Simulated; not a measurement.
Reactions of `[AlH2][SiH2]CS[SiH3]`.

Computed with an electronic-structure code on PBE0-D4/def2-TZVP structures; ΔE is electronic, products minus reactants. CBS: MP2 limit from def2 TZ/QZ plus the TZ coupled-cluster correction, frozen cores. This one scheme is used for every species. Elements past krypton have def2 core potentials. For Ga, Te outer-core shells are correlated without core-valence functions, which leaves a few kJ/mol of doubt a bond. Scalar relativity is left out up to krypton. Each species was taken in one conformer, which may not be the lowest. Close contacts that the SMILES don't draw, and that count in the energies: S···Al 2.52 Å in `[AlH2][SiH2]CS[SiH3]`; H···Si 1.63 Å in `O[SiH]1C[SiH2]1`; H···Al 1.99 Å in `[AlH2][SiH2][SiH]1C[SiH2]1`; Al···Te 2.86 Å in `O=C[Te][SiH2][AlH2]`.

Order these by ΔE at CCSD(T)/CBS, lowest first. (An estimate is asked.)
A. `[AlH2][SiH2]CS[SiH3]` + BH₃ → `B[SiH2]CS[SiH3]` + `[AlH3]`
B. `[AlH2][SiH2]CS[SiH3]` + `OCBCl` → `[SiH3]SC[SiH2]Cl` + `OC[BH][AlH2]`
C. `[AlH2][SiH2]CS[SiH3]` + `[SiH3][GaH2]` → `[AlH2][SiH2][SiH2][GaH2]` + `CS[SiH3]`
D. `[AlH2][SiH2]CS[SiH3]` + `O=C[TeH]` → `O=C[Te][SiH2][AlH2]` + `CS[SiH3]`
E. `[AlH2][SiH2]CS[SiH3]` + `O[SiH]1C[SiH2]1` → `[AlH2][SiH2][SiH]1C[SiH2]1` + `OCS[SiH3]`
F. `[AlH2][SiH2]CS[SiH3]` + H₂S → `[AlH2][SiH2]S` + `CS[SiH3]`

D (-59.0 kJ/mol), F (-21.3 kJ/mol), C (+7.3 kJ/mol), A (+65.6 kJ/mol), B (+80.6 kJ/mol), E (+135.9 kJ/mol).

Largest T1 diagnostic: 0.016, for `O=C[TeH]`.

Wall times of runs on species here (3 to 14 atoms): PBE0-D4/def2-TZVP relaxation (17 runs), 0.6 s to 3.2 min each; PBE0-D4/def2-TZVP vibrational analysis (14 runs), 2.9 s to 3.9 min each. They ran on 2 to 4 threads of various AMD EPYC, Arm Neoverse and Intel Xeon processors (where recorded). Some hosts were shared, and the program was a development build.
